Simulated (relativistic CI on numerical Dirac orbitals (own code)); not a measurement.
## Fm⁴²⁺: sensitivity of the levels to the model

Base calculation: Dirac-Coulomb-Breit CI, orbitals from a KLI potential per configuration, model QED (radiative potential, 1s self-energy scaled to tabulated hydrogen-like ionisation energies), unscaled Slater integrals.

Configuration list (outside the closed core [Ar] 3d10): 4s²4p⁶4d¹⁰4f¹², 4s²4p⁶4d⁹4f¹³, 4s²4p⁶4d¹⁰4f¹¹5s, 4s²4p⁶4d⁸4f¹⁴, 4s²4p⁶4d¹⁰4f¹⁰5s², 4s²4p⁶4d¹⁰4f¹¹5p, 4s²4p⁵4d¹⁰4f¹³, 4s²4p⁶4d¹⁰4f¹⁰5s5p, 4s²4p⁶4d¹⁰4f¹¹5d, 4s²4p⁶4d⁹4f¹²5s, 4s²4p⁶4d¹⁰4f¹⁰5p², 4s²4p⁶4d¹⁰4f¹⁰5s5d, 4s²4p⁶4d⁹4f¹¹5s², 4s²4p⁴4d¹⁰4f¹⁴, 4s4p⁶4d¹⁰4f¹³, 4s²4p⁶4d⁸4f¹³5s, 4s²4p⁶4d¹⁰4f¹¹5f, 4s²4p⁶4d⁹4f¹²5p, 4s²4p⁶4d¹⁰4f¹¹6s, 4s²4p⁵4d⁹4f¹⁴, 4s²4p⁶4d¹⁰4f¹¹5g, 4s²4p⁶4d¹⁰4f¹¹6p, 4s²4p⁶4d⁸4f¹³5d, 4s²4p⁶4d¹⁰4f¹¹6d, 4s²4p⁵4d¹⁰4f¹²5s, 4p⁶4d¹⁰4f¹⁴, 4s4p⁶4d⁹4f¹⁴, 4s²4p⁶4d¹⁰4f¹¹7s, 4s²4p⁴4d¹⁰4f¹³5s, 4s4p⁶4d¹⁰4f¹²5s, 4s4p⁵4d¹⁰4f¹⁴, 4s4p⁵4d¹⁰4f¹³5s, 4p⁶4d¹⁰4f¹³5s, 4s4p⁶4d¹⁰4f¹²6s. Levels of other configurations are missing.

Variants: (1) QED terms removed; (2) only the first 3 configurations. Shifts of the energy above 4s²4p⁶4d¹⁰4f¹² ³H6, in cm⁻¹, for the lowest level and the first level of each name with at least 55 % of one term (blank where a level changes its place among those of its configuration and J or its character, or is not in the variant):

```csv
Level,Base,Δ(1),Δ(2)
4s²4p⁶4d¹⁰4f¹² ³H6,0,0,0
4s²4p⁶4d¹⁰4f¹² ³F4,14070,+12,+1715
4s²4p⁶4d¹⁰4f¹² ³H5,152079,-542,-127
4s²4p⁶4d¹⁰4f¹² ³P0,153375,-27,+7614
4s²4p⁶4d¹⁰4f¹² ³F3,174457,-542,+1341
4s²4p⁶4d¹⁰4f¹² ³P2,222319,-549,+2862
4s²4p⁶4d¹⁰4f¹² ¹I6,236398,-532,+114
4s²4p⁶4d¹⁰4f¹² ³P1,255198,-543,+3946
4s²4p⁶4d¹⁰4f¹² ³H4,319182,-1093,+470
4s²4p⁶4d¹⁰4f¹² ¹S0,480903,-1060,+9563
4s²4p⁶4d¹⁰4f¹¹5s ⁵I°8,2385339,-13358,+3583
4s²4p⁶4d¹⁰4f¹¹5s ³I°7,2404844,-13311,+4158
4s²4p⁶4d¹⁰4f¹¹5s ³D°3,2504624,-13352,+10313
4s²4p⁶4d¹⁰4f¹¹5s ⁵I°7,2539316,-13872,+3371
4s²4p⁶4d¹⁰4f¹¹5s ³K°8,2599506,-13855,+3780
4s²4p⁶4d¹⁰4f¹¹5s ³P°0,2631272,-13868,+11249
4s²4p⁶4d¹⁰4f¹¹5s ⁵D°4,2655063,-13889,+8917
4s²4p⁶4d¹⁰4f¹¹5s ³L°9,2656291,-13866,+3164
```

At this charge energies of transitions that change n are usually good to better than 1 %, and those within a shell (Δn = 0) to a few per cent.

Ionisation energy from the two ground configurations alone: base 2053.19 eV. The NIST ASD value (theoretical) is 1940 eV. The gap of more than 2 % comes from missing correlation, or from a tabulated value that is itself an estimate.

LS names give the leading component of a level, which can be under half, so a name can repeat, a term be missing and a line seem to break the LS rules.

Time and hardware: 3 timed runs behind this needed 0.21 to 13 s of wall time each, on one thread (processor not recorded).
